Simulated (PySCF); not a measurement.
Cost against size for one kind of job: GIAO PBE0/pcSseg-1 NMR shielding, non-relativistic, gas phase (PySCF 2.14.0, density-fitted response routines); work: shieldings, charges and field gradients. Hardware: an Arm Neoverse V1 with one thread (shared host). Times come from a shared host and carry two figures at best.

```tsv
species (SMILES)	atoms	electrons	basis functions	SCF cycles	wall time
O=[C](O)[GeH2]/[CH]=C/CF	15	88	195	13	36 s
C#CC[N](C)[GaH2-][NH3+]	18	80	198	13	?
CC[P@](=O)(O)C(F)=C(F)F	16	88	207	15	?
C=CC[P@@](=O)(O)C(F)(F)F	16	88	207	15	43 s
CC(=O)[P@](C)(=O)C(F)(F)F	16	88	207	15	38 s
C#C[C@H](C)[SiH2][GeH2][CH3]	19	88	210	12	?
C[CH2][Ge@@H]([NH2])[C@H](F)[GeH3]	19	110	227	12	67 s
CC(=O)[C@@H](C[SiH3])C(Cl)=C=O	19	92	229	15	62 s
C=CP(C#CPC)C[SiH3]	21	92	234	14	49 s
COC(OC)[C@H](F)S(=O)(=O)Cl	19	106	241	16	68 s
```

Question: Estimate the withheld figures.

Answer: `C#CC[N](C)[GaH2-][NH3+]`: 34 s; `CC[P@](=O)(O)C(F)=C(F)F`: 42 s; `C#C[C@H](C)[SiH2][GeH2][CH3]`: 40 s.
